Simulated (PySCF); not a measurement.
CH2N, charge -1, singlet, geometry from GFN2-xTB (a state made from the parent by changing its charge); DF-B3LYP/def2-TZVPD run with PySCF.

Here is a job for PySCF.
```python
from pyscf import gto, scf, dft
import numpy

mol = gto.Mole()
mol.atom = '''
    C    -0.451837    0.100928    0.017908
    N     0.720655   -0.160975   -0.028562
    H    -1.371375   -0.663514    0.092510
    H    -0.962186    1.184769   -0.000023
'''
mol.basis = 'def2-tzvpd'
mol.charge = -1
mol.spin = 0
mol.verbose = 4
mol.build()
print('smallest overlap eigenvalue', numpy.linalg.eigvalsh(mol.intor('int1e_ovlp'))[0])

mf = dft.RKS(mol)
mf.xc = 'b3lyp'
mf = mf.density_fit(auxbasis='def2-universal-jkfit')
mf = scf.addons.remove_linear_dep_(mf, threshold=1e-3, lindep=1e-3)
mf.kernel()
mf.analyze()
```

Question: What does PySCF print? Leave out banner, timings and long lists.

Answer: 
```
PySCF version 2.14.0

[INPUT] verbose = 4
[INPUT] num. atoms = 4
[INPUT] num. electrons = 16
[INPUT] charge = -1
[INPUT] spin (= nelec alpha-beta = 2S) = 0
[INPUT] symmetry False subgroup None
[INPUT] Mole.unit = angstrom
[INPUT] Symbol           X                Y                Z      unit          X                Y                Z       unit  Magmom
[...]
nuclear repulsion = 27.5031792307848
number of shells = 36
number of NR pGTOs = 126
number of NR cGTOs = 92
basis = def2-tzvpd
ecp = {}
input.py:21: DeprecationWarning: remove_linear_dep_ is deprecated and will be removed in a future release. Linear dependency handling is now built into the SCF procedure by default. Linear dependency removal can be controlled using the following settings:
  pyscf.scf.hf.remove_overlap_zero_eigenvalue = True
  pyscf.scf.hf.overlap_zero_eigenvalue_threshold = 1e-6

  mf = scf.addons.remove_linear_dep_(mf, threshold=1e-3, lindep=1e-3)
smallest overlap eigenvalue 0.00010808813995163176
Applying remove_linear_dep_ on SCF object.
Using canonical orthogonalization with threshold 0.001

******** <class 'pyscf.df.df_jk.DFRKS'> ********
method = DFRKS
initial guess = minao
damping factor = 0
level_shift factor = 0
DIIS = <class 'pyscf.scf.diis.CDIIS'>
diis_start_cycle = 1
diis_space = 8
diis_damp = 0
SCF conv_tol = 1e-09
SCF conv_tol_grad = None
SCF max_cycles = 50
direct_scf = False
XC library pyscf.dft.libxc version 7.1.2
    S. Lehtola, C. Steigemann, M. J. T. Oliveira, and M. A. L. Marques,  SoftwareX 7, 1–5 (2018)
XC functionals = b3lyp
    P. J. Stephens, F. J. Devlin, C. F. Chabalowski, and M. J. Frisch,  J. Phys. Chem. 98, 11623 (1994)
radial grids:
    Treutler-Ahlrichs [JCP 102, 346 (1995); DOI:10.1063/1.469408] (M4) radial grids

becke partition: Becke, JCP 88, 2547 (1988); DOI:10.1063/1.454033
pruning grids: <function nwchem_prune>
grids dens level: 3
symmetrized grids: False
atomic radii adjust function: <function treutler_atomic_radii_adjust>
small_rho_cutoff = 0
Set gradient conv threshold to 3.16228e-05
Initial guess from minao.
tot grids = 47640
******** <class 'pyscf.df.df.DF'> ********
auxbasis = def2-universal-jkfit
init E= -94.0332610476063
[...]
cycle= 1 E= -93.9033980460719  delta_E= 0.13  |g|= 0.678  |ddm|= 1.54
[...]
cycle= 2 E= -92.4554510142996  delta_E= 1.45  |g|= 1.92  |ddm|= 41.8
[...]
cycle= 3 E= -94.0222538468183  delta_E= -1.57  |g|= 0.204  |ddm|= 41.8
[...]
cycle= 4 E= -94.0312132461818  delta_E= -0.00896  |g|= 0.128  |ddm|= 0.204
[...]
[...]
[...]
cycle= 33 E= -94.0353021068256  delta_E= 5.53e-08  |g|= 0.00217  |ddm|= 0.00275
[...]
cycle= 34 E= -94.0353017983048  delta_E= 3.09e-07  |g|= 0.00293  |ddm|= 0.0078
[...]
cycle= 35 E= -94.035303684237  delta_E= -1.89e-06  |g|= 0.00145  |ddm|= 0.00781
[...]
cycle= 36 E= -94.0353039954846  delta_E= -3.11e-07  |g|= 0.00125  |ddm|= 0.00296
[...]
cycle= 37 E= -94.035303745449  delta_E= 2.5e-07  |g|= 0.00126  |ddm|= 0.00337
[...]
cycle= 38 E= -94.0353042825223  delta_E= -5.37e-07  |g|= 0.00156  |ddm|= 0.00943
[...]
cycle= 39 E= -94.0353044390277  delta_E= -1.57e-07  |g|= 0.0011  |ddm|= 0.00294
[...]
cycle= 40 E= -94.0353045465109  delta_E= -1.07e-07  |g|= 0.00117  |ddm|= 0.00346
[...]
cycle= 41 E= -94.035304016236  delta_E= 5.3e-07  |g|= 0.00127  |ddm|= 0.00776
[...]
cycle= 42 E= -94.0353039055439  delta_E= 1.11e-07  |g|= 0.00135  |ddm|= 0.00261
[...]
cycle= 43 E= -94.0353032298379  delta_E= 6.76e-07  |g|= 0.00225  |ddm|= 0.00501
[...]
cycle= 44 E= -94.0353031204944  delta_E= 1.09e-07  |g|= 0.00167  |ddm|= 0.0037
[...]
cycle= 45 E= -94.0353026897729  delta_E= 4.31e-07  |g|= 0.00239  |ddm|= 0.0124
[...]
cycle= 46 E= -94.0353025962155  delta_E= 9.36e-08  |g|= 0.00213  |ddm|= 0.00136
[...]
cycle= 47 E= -94.0353019182259  delta_E= 6.78e-07  |g|= 0.00251  |ddm|= 0.00468
[...]
cycle= 48 E= -94.0353020643552  delta_E= -1.46e-07  |g|= 0.0024  |ddm|= 0.00054
[...]
cycle= 49 E= -94.0353023031212  delta_E= -2.39e-07  |g|= 0.00237  |ddm|= 0.00333
[...]
cycle= 50 E= -94.0353019123394  delta_E= 3.91e-07  |g|= 0.00254  |ddm|= 0.00392
SCF not converged.
SCF energy = -94.0353019123394
**** SCF Summaries ****
Total Energy =                         -94.035301912339449
Nuclear Repulsion Energy =              27.503179230784792
One-electron Energy =                 -185.049772051650308
Two-electron Energy =                   63.511290908526057
Two-electron Coulomb Energy =           76.720225066199518
DFT Exchange-Correlation Energy =      -13.208934157673461
HOMO-LUMO gap [eV] =                     3.076030104920163
**** MO energy ****
[...]
 ** Mulliken pop on meta-lowdin orthogonal AOs  **
 ** Mulliken pop  **
 ** Mulliken atomic charges  **
charge of    0C =     -0.17776
charge of    1N =     -0.62811
charge of    2H =     -0.09643
charge of    3H =     -0.09771

WARN: System has nonzero charge -1; the dipole moment is origin-dependent.
Location of origin: [0. 0. 0.]

Dipole moment(X, Y, Z, Debye): -1.46683,  0.31910,  0.05857
```

Convergence was not reached.
